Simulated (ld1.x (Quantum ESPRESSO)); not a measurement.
## Building the ultrasoft potential for Am (BLYP, scalar-relativistic).

Input for ld1.x (Quantum ESPRESSO) 7.5:

```
&input
   title='Am', zed=95., rel=1, dft='BLYP', iswitch=3,
   config='[Rn] 5f7 6d0 7s1.5 7p0',
   nld=4, rlderiv=4.90, eminld=-6.0, emaxld=5.0, deld=0.02
 /
 &inputp
   pseudotype=3, tm=.true., lloc=-1, rcloc=1.70,
   nlcc=.false.,
   which_augfun='PSQ', rmatch_augfun_nc=.true.,
   file_pseudopw='Am.UPF', file_wfcaegen='ae.wfc', file_wfcncgen='nc.wfc', file_beta='beta', file_chi='chi', file_wfcusgen='us.wfc'
 /
8
6S  1  0   2.00   0.00  1.75  2.00  0.0
7S  2  0   1.50   0.00  1.75  2.00  0.0
6P  2  1   6.00   0.00  2.40  2.75  0.0
7P  3  1   0.00   0.00  2.40  2.75  0.0
6D  3  2   0.00   0.00  3.40  4.50  0.0
6D  3  2   0.00   1.00  3.40  4.50  0.0
5F  4  3   7.00   0.00  1.45  1.90  0.0
5F  4  3   0.00   0.70  1.45  1.90  0.0
 &test
   configts(1)='5f7 6s2 6p6 6d0 7s1.5 7p0'
 /
```

Command:

```bash
ld1.x < Am.in > Am.out
```

Output (shortened: banner, matrices, multipoles, cross overlaps and the repeated all-electron block are left out):

```
[... start of the log left out ...]
     s(5S/5S) =  1.000000  <r> =   0.6255  <r2> =    0.4373  r(max) =   0.5967
     s(5P/5P) =  1.000000  <r> =   0.7065  <r2> =    0.5600  r(max) =   0.6677
     s(4D/4D) =  1.000000  <r> =   0.3406  <r2> =    0.1334  r(max) =   0.3154
     s(6S/6S) =  1.000000  <r> =   1.3848  <r2> =    2.1445  r(max) =   1.2632
     s(5D/5D) =  1.000000  <r> =   0.8243  <r2> =    0.7717  r(max) =   0.7472
     s(4F/4F) =  1.000000  <r> =   0.3339  <r2> =    0.1300  r(max) =   0.2715
     s(6P/6P) =  1.000000  <r> =   1.7458  <r2> =    3.4427  r(max) =   1.5237
     s(5F/5F) =  1.000000  <r> =   1.3600  <r2> =    2.3747  r(max) =   0.9595
     s(6D/6D) =  1.000000  <r> =   3.3282  <r2> =   13.3680  r(max) =   2.4197
     s(7S/7S) =  1.000000  <r> =   3.8744  <r2> =   16.9387  r(max) =   3.3073
     s(7P/7P) =  1.000000  <r> =   5.6215  <r2> =   35.8667  r(max) =   4.7523

     ------------------------ End of All-electron run ------------------------

     --------------------- Generating US pseudopotential ---------------------

      Generating local potential from pseudized AE potential:
      Matching radius rcloc =   1.7000

      Local pseudo, rcloc= 1.684 Estimated cut-off energy=     8.83 Ry
      Wfc-us  6S rcutus= 2.006  Estimated cut-off energy=    13.47 Ry
      Wfc-us  7S rcutus= 2.006  Estimated cut-off energy=    26.06 Ry
      Wfc-us  6P rcutus= 2.776  Estimated cut-off energy=    11.15 Ry
      Wfc-us  7P rcutus= 2.776  Estimated cut-off energy=    20.61 Ry
      Wfc-us  6D rcutus= 4.464  Estimated cut-off energy=     5.87 Ry
      Wfc-us  6D rcutus= 4.464  Estimated cut-off energy=     5.86 Ry
      Wfc-us  5F rcutus= 1.908  Estimated cut-off energy=    43.75 Ry
      Wfc-us  5F rcutus= 1.908  Estimated cut-off energy=    66.63 Ry
           3        1294        1293   99.099372407981818

 %%%%%%%%%%%%%%%%%%%%%%%%%%%%%%%%%%%%%%%%%%%%%%%%%%%%%%%%%%%%%%%%%%%%%%%%%%%%%%
     Error in routine compute_chi (1):
     n is too large
 %%%%%%%%%%%%%%%%%%%%%%%%%%%%%%%%%%%%%%%%%%%%%%%%%%%%%%%%%%%%%%%%%%%%%%%%%%%%%%

     stopping ...
```

The run stopped because near the origin the numerical χ = (ε − T − V_loc)φ did not join its small-r series within 0.05 bohr.

The run took about 0.2 s on one core of a shared server CPU.
